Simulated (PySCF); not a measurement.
Ga2(mu-H)2(Cl)4 (Cl₄Ga₂H₂), SMILES [GaH]([Cl])[Cl].[Cl][GaH][Cl] (of the two monomers; the molecule is their bridged dimer), neutral, multiplicity 1.

Coordinates come from a r2SCAN-D4/def2-SVP optimisation. The isomer is the one that the SMILES or the coordinates give; other isomers of the formula were not compared.

Computed with C-PCM-M06-2X/def2-SVP (PySCF).

The values are the electrostatic part of the solvation free energy, E(continuum) − E(gas) at the gas-phase geometry, in a cavity of scaled van der Waals radii (PySCF's table); cavitation and dispersion terms are not included. A continuum can't describe solvent molecules that bind to the metal. In vacuum the orbital gap is 9.16 eV. The dipole moment in vacuum is 0.00 D.

| solvent | ε | ΔG(elec) (kcal/mol) | dipole (D) | gap (eV) |
|---|---|---|---|---|
| water | 78.36 | -7.8 | 0.00 | 9.23 |
| acetone | 20.49 | -7.5 | 0.00 | 9.23 |
| chlorobenzene | 5.70 | -6.3 | 0.00 | 9.22 |
